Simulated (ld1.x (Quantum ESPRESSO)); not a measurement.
niobium: PAW pseudisation with LDA (PZ), scalar-relativistic reference atom.

```
Element                 : niobium (Nb)
Generator               : ld1.x (Quantum ESPRESSO) 7.5
Type                    : PAW
Functional              : LDA (PZ)
Relativity              : scalar-relativistic
Frozen core             : [Ar] 3d10
Valence charge          : 13
Reference configuration : 4s2 4p6 4d4 5s1 5p0
Partial waves           : 4s (bound): rcut 1.80, rcutus 2.30 bohr; 5s (bound): rcut 1.80, rcutus 2.30 bohr; 4p (bound): rcut 2.15, rcutus 2.60 bohr; 5p (bound, empty): rcut 2.15, rcutus 2.60 bohr; 4d (bound): rcut 1.30, rcutus 1.80 bohr; 4d channel at 0.85 Ry: rcut 1.30, rcutus 1.80 bohr
Local potential         : all-electron potential smoothed inside 1.40 bohr (lloc = -2)
Core correction         : Bessel-smoothed model core, default radius (core density twice the valence density)
Augmentation charge     : GAUSS, radius 1.45 bohr
```

Q: Does the generator finish with these settings?

A: Yes, a potential is produced and its reference levels are reproduced.

Q: Is the overlap operator S = 1 + Σ q|β⟩⟨β| positive definite (Bessel basis up to 400 Ry)?

A: No: its lowest eigenvalue is -0.556, in the p channel, so the generalised eigenproblem breaks down once the basis is large enough.

Its largest configuration-test error is +6.2 meV (4s2 4p6 4d4 5s0 5p0). Test run stopped at test 2 of 9 (negative rho).

The ghost test of this file was not conclusive. Its overlap operator is not positive definite in a basis up to 400 Ry (lowest eigenvalue p -0.56), so the file is unfit for use: the generalised eigenproblem breaks down once the basis is large enough, and its test numbers describe a broken file.

Run time: the run behind this took 1.1 s of wall time on one thread (processor not recorded).
